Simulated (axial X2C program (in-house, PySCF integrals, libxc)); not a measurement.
## Spin–orbit effects down a group: molecules with N (ions), HF

Computed with an axial X2C code built on PySCF integrals, spin-free (one-electron X2C) or two-component (2c: spin–orbit coupling with atomic mean-field Coulomb and Gaunt terms, which also bring small scalar terms), in Dyall basis sets with cores contracted in-house; open shells are unrestricted.

Basis sets: Fr dyall-cv3z, Li dyall-cv3z, N dyall-av3z, Na dyall-cv3z, Rb dyall-cv3z.

```tsv
molecule	spin-free state	Re (Å)	ωe (cm⁻¹)	De (eV)	2c state	Re 2c (Å)	ωe 2c (cm⁻¹)	De 2c (eV)
LiN⁺	M_S = 3/2, Λ = 0	2.225	268.2	0.22	Ω = 3/2	2.225	268.1	0.22
NaN⁺	M_S = 3/2, Λ = 0	2.690	130.8	0.11	Ω = 3/2	2.691	130.8	0.11
RbN⁺	M_S = 3/2, Λ = 0	3.497	58.4	0.04	Ω = 3/2	3.498	58.3	0.04
FrN⁺	M_S = 3/2, Λ = 0	3.924	41.4	0.02	Ω = 3/2	3.933	40.9	0.02
```

Question: Work out the shifts from the spin-free to the two-component result.

Answer: 

```json
{"molecule": "LiN⁺", "2c state": "Ω = 3/2", "ΔRe (Å)": "0.000", "Δωe (cm⁻¹)": "-0.1", "ΔDe (eV)": "0.00"}
{"molecule": "NaN⁺", "2c state": "Ω = 3/2", "ΔRe (Å)": "0.001", "Δωe (cm⁻¹)": "0.0", "ΔDe (eV)": "0.00"}
{"molecule": "RbN⁺", "2c state": "Ω = 3/2", "ΔRe (Å)": "0.001", "Δωe (cm⁻¹)": "-0.1", "ΔDe (eV)": "0.00"}
{"molecule": "FrN⁺", "2c state": "Ω = 3/2", "ΔRe (Å)": "0.009", "Δωe (cm⁻¹)": "-0.5", "ΔDe (eV)": "0.00"}
```

Shifts of one unit in the last digit are rounding.

Fragments in 2c: N + Li+, Na+ + N, Rb+ + N, Fr+ + N. Each entry is the lowest single determinant of a limited PBE0 search at one distance. De goes to single-determinant-based atoms at the same level (for ions the charge split of lowest energy) and is withheld (n/a) where an atom does not fit its ground term or J level. Main or longest-lived isotopes. One determinant is a doubtful description, or other states lie close, for LiN⁺, NaN⁺, RbN⁺, FrN⁺; these need not be ground states, and all values refer to the states named. With several unpaired electrons the Ω given is that of one determinant, not necessarily of the lowest component.

Run times: 8 timed runs behind this (inputs of 2 atoms) took 0.5 to 9.8 s of wall time each (median 1.3 s), on one thread of Arm Neoverse V1 or Arm Neoverse V2. The hosts were shared with other jobs.
